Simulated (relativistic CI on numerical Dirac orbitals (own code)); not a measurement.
# Sensitivity of the levels of Am⁺ to α

Method of calculation: Dirac-Coulomb-Breit CI, KLI orbitals optimised for each configuration, valence Slater integrals scaled by 0.85, P86 correlation energy added to each configuration, derivatives by finite differences, QED left out (own radial code, finite nucleus).

Configuration list (outside the closed core [Rn]): 5f7 7s, 5f6 7s2. The list is cut by size and lacks configurations that can hold low levels.

With x = (α/α₀)² − 1 an excitation energy changes as ω = ω₀ + qx; K = 2q/ω₀ is the relative enhancement. Terms are leading LS components, so labels can repeat.

Lowest level 5f7 7s 9S°_4.

```tsv
Level	ω₀ (cm⁻¹)	q (cm⁻¹)	K
5f7 7s 7S°_3	4122.3	3962	1.92
5f6 7s2 7F_0	6998.9	-92180	-26.3
5f6 7s2 7F_1	9467.8	-87480	-18.5
5f6 7s2 7F_2	11974.1	-84190	-14.1
5f6 7s2 7F_3	14222.5	-82130	-11.5
5f6 7s2 7F_4	16200.9	-80880	-9.98
5f6 7s2 7F_5	17874.9	-80400	-9
5f7 7s 7P°_4	18256.2	-8080	-0.885
5f6 7s2 7F_6	19033.1	-81480	-8.56
5f6 7s2 7F_0	19372.5	-87720	-9.06
5f7 7s 7P°_3	19514.9	-7811	-0.8
5f7 7s 7P°_3	20532.7	-6357	-0.619
5f7 7s 7P°_2	21358.7	-4184	-0.392
5f7 7s 7I°_4	21837.1	-5834	-0.534
5f7 7s 7I°_3	22080.8	-3467	-0.314
5f7 7s 7I°_5	22801.9	-5201	-0.456
5f7 7s 5P°_2	23233.9	-2591	-0.223
5f7 7s 7I°_9	23421.5	-3991	-0.341
5f7 7s 7I°_6	23807.8	-3400	-0.286
5f6 7s2 5D_1	23985.1	-84600	-7.05
5f7 7s 5I°_4	24175.9	-4350	-0.36
5f7 7s 7I°_8	24267.1	-2758	-0.227
5f7 7s 7I°_7	24304.2	-2741	-0.226
```

Correlation outside the listed configurations is missing or only estimated: errors of thousands of cm⁻¹ between configurations and terms are usual at this charge. Rates and lifetimes follow the computed energies and can be off by large factors. The fine structure of a lone outer electron comes out too small, for d and f at times inverted, and misplaced configurations move strength between like terms.
